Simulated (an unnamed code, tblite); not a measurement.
Removing and adding an electron: C₉H₁₆B, a doped cluster cut from the lattice of diamond (B on a surface site). Total charge 0; doublet. Geometry: PBE-D4/def2-SVP. The unnamed code, gas phase; energy differences of separate SCF runs; the oxidised species is a singlet (the triplet lies 0.43 eV higher at PBE0-D4/def2-TZVP); the reduced species is a singlet (the triplet lies 3.79 eV higher at PBE0-D4/def2-TZVP).

Cartesian coordinates in Å:
```
C -0.452 1.385 0.551
B 1.357 0.264 -0.985
C -1.198 -0.671 -0.686
C 0.494 -0.899 1.182
C -1.651 0.695 -0.137
C -0.190 -0.523 -1.787
C 0.645 1.631 -0.489
C 0.061 0.489 1.699
C 1.674 -0.769 0.202
C -0.696 -1.570 0.461
H -0.812 2.350 0.977
H 2.144 0.328 -1.928
H -2.090 -1.166 -1.156
H 0.772 -1.536 2.052
H -2.043 1.330 -0.960
H -2.481 0.550 0.587
H -0.452 0.179 -2.599
H 0.291 -1.451 -2.149
H 0.291 2.291 -1.309
H 1.516 2.160 -0.021
H 0.914 0.983 2.212
H -0.740 0.371 2.462
H 2.560 -0.343 0.735
H 2.006 -1.768 -0.156
H -1.527 -1.748 1.177
H -0.394 -2.563 0.064
```

The xTB rows come from tblite. Single mean-field runs in def2-TZVP are fitted with def2-universal-jkfit.

```json
{"level": "GFN2-xTB", "−HOMO (eV)": "–", "vertical IE (eV)": "11.99", "−LUMO (eV)": "–", "vertical EA (eV)": "6.49", "HOMO–LUMO gap (eV)": "–", "IE − EA (eV)": "5.50", "remarks": "–"}
{"level": "PBE-D4/def2-TZVP", "−HOMO (eV)": "5.58", "vertical IE (eV)": "8.16", "−LUMO (eV)": "4.56", "vertical EA (eV)": "2.05", "HOMO–LUMO gap (eV)": "1.02", "IE − EA (eV)": "6.10", "remarks": "HOMO above zero (-1 singlet)"}
{"level": "PBE0-D4/def2-TZVP", "−HOMO (eV)": "6.88", "vertical IE (eV)": "8.59", "−LUMO (eV)": "3.62", "vertical EA (eV)": "2.07", "HOMO–LUMO gap (eV)": "3.27", "IE − EA (eV)": "6.52", "remarks": "–"}
```

Estimate the rows for GFN1-xTB, r2SCANh-D4/def2-TZVP.


```
               level  −HOMO (eV)  vertical IE (eV)  −LUMO (eV)  vertical EA (eV)  HOMO–LUMO gap (eV)  IE − EA (eV)                       remarks
            GFN1-xTB           –             13.35           –              7.83                   –          5.52                             –
r2SCANh-D4/def2-TZVP        6.42              8.52        3.84              1.93                2.58          6.59  HOMO above zero (-1 singlet)
```

   A HOMO above zero means that the electron is unbound at that level or that self-interaction error raises the level; the energy of removing that electron tells which. HOMO and LUMO are the levels of the spin that leaves or enters (xTB has no such levels and no spin-polarisation term). Other spin states of the ions may lie lower, which would lower the ionisation energy or raise the affinity. Raw xTB energy differences between charge states are shifted by several eV; the methods need an empirical correction for them. Sets without diffuse functions give affinities that are too small.

Wall time of the runs with 26 atoms in the input: PBE-D4/def2-TZVP single point in the unnamed code (3 runs), 4.7 to 5.5 s each on one NVIDIA H100 GPU, with 2 threads; r2SCANh-D4/def2-TZVP single point in the unnamed code (3 runs), 4.6 to 9.5 s each on one NVIDIA H100 GPU, with 2 threads; PBE0-D4/def2-TZVP single point in the unnamed code (3 runs), 4.7 to 8 s each on one NVIDIA H100 GPU, with 2 threads. They ran on 2 threads of AMD EPYC 7R13, plus one NVIDIA H100 GPU. Each time covers all that its run computed. The hosts and some GPUs were shared, and the unnamed code was a development build.
